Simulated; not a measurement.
Computed with an electronic-structure code on PBE0-D4/def2-TZVP structures; ΔE is electronic, products minus reactants. CBS: MP2 limit from def2 TZ/QZ plus the TZ coupled-cluster correction, frozen cores. This one scheme is used for every species. DFT in def2-TZVPP. B3LYP here is the variant with VWN-RPA as its local correlation; programs differ in this. Scalar relativity is left out up to krypton. One conformer a species, not always the lowest.

`C[N](C)[Zn][OH]` + silanol → `C[N](C)[Zn][O][SiH3]` + H₂O  (ligand exchange at a Zn–O bond)

```csv
species,B3LYP energy (Eh)
`C[N](C)[Zn][OH]`,-1989.94905
`O[SiH3]`,-367.22653
`C[N](C)[Zn][O][SiH3]`,-2280.71584
H₂O,-76.46667
```

Question: Work out ΔE.

Answer: ΔE = (-2280.71584) + (-76.46667) − (-1989.94905) − (-367.22653) = -0.00693 Eh = -18.2 kJ/mol. CCSD(T)/CBS gives -27.0 kJ/mol.

Largest T1 diagnostic among the species: 0.016.

The D4 term adds −4.6 kJ/mol with B3LYP and −2.7 kJ/mol with PBE0; it sums over pairs of atoms, weighted by their polarisabilities, and B3LYP, whose exchange is more repulsive, gets the larger term. At CCSD(T), def2-SVP lies −16.2 kJ/mol from the extrapolated value and def2-TZVPP +0.5 kJ/mol. From PBE to PBE0 (25 % exact exchange), in def2-TZVPP and without D4, ΔE moves by −6.5 kJ/mol.

Wall times of runs on species here (3 to 15 atoms): CCSD(T)/def2-SVP single point (2 runs), 0.15 to 0.4 s each on 2 threads; PBE0-D4/def2-TZVP vibrational analysis (4 runs), 0.8 s to 3.8 min each on 2 to 4 threads, plus one NVIDIA H100 GPU for one of the runs. They ran on AMD EPYC 7R13 or Arm Neoverse V1 (where recorded). Some hosts and some GPUs were shared, and the program was a development build.
